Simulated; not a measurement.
Values are calculated unless marked as measured or tabulated.
Co24+, configuration [He] 3d1 (not the ground configuration).

Code: a radial shooting solver on a logarithmic mesh with Libxc functionals. Model: scalar-relativistic Kohn-Sham, PBE, spin-polarised, spherical densities, point nucleus; open shells are filled with parallel spins first.

Energy parts (eV):
total: -20510.490
kinetic: 20896.264
electron-nucleus: -42024.395
Hartree: 1099.667
exchange-correlation: -482.026

Orbitals (lengths in bohr, moments of r in powers of bohr; r(max) is where P^2 peaks; r(90%) holds 90 % of the orbital's charge):
orbital  occ.  eigenvalue (eV)       <r^4>     <r^2>  r(90%)   r(max)
1s up       1        -9309.048  0.00004400  0.004160  0.0993  0.03665
1s down     1        -9308.453  0.00004395  0.004158  0.0993  0.03665
2s up       0        -2201.028    0.006269   0.06167   0.351   0.1991
2p up       0        -2141.796    0.003988   0.04598   0.314   0.1547
3d up       1        -925.7722     0.06446    0.2001   0.630   0.3583
4d up       0        -512.5004      0.9329    0.8081    1.21   0.8479
4f up       0        -510.8141      0.4924    0.5787    1.04   0.6414

The highest occupied level is 3d up at -925.77 eV. The configuration is held as typed, so some empty levels lie below it. The density falls to 0.001 e/bohr^3 at r = 1.06 bohr. Spin moment in Bohr magnetons: 1.

Cost: the calculation behind this took 0.1 s on one thread (processor not recorded).
